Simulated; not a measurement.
Trial structure: Sn2Br2, start arrangement: twisted.

```xyz
4

Sn    -0.6086    -0.6086    -1.3900
Sn    -0.6086    -0.6086     1.3900
Br     1.8259    -0.6086    -2.2706
Br    -0.6086     1.8259     2.2706
```
Charge 0, spin multiplicity 1.

Calculation: PBE0-D3(BJ)/def2-TZVP with def2 ECPs, restricted.

After 12 energy evaluations the energy has fallen by 128.2 kJ/mol and the atoms rearrange to a network that is three-dimensional, 5 bonds (2 Br with 2 neighbours, 2 Sn with 3 neighbours). Against the start: Newly counted as bonds: Sn1–Br4 (4.40 → 2.76 Å), Sn2–Br3 (4.40 → 2.76 Å). The end point (C2v): minimum.

Final geometry:
```xyz
4

Sn    -1.1528     0.0811    -1.1304
Sn     0.0811    -1.1528     1.1304
Br     1.5530    -0.4812    -1.1107
Br    -0.4812     1.5530     1.1107
```

Spin–orbit coupling is left out, which matters for heavy atoms. Bonds are judged by distance (1.2 times the sum of covalent radii, 1.32 for bridging hydrogen, 1.5 where pieces are held stiffly; atoms across a flat four-ring of two O, N, S or halogen bridges, and doubly bridged s-block atoms, are not joined).

The first relaxation and Hessian took very roughly 5 core-minutes.
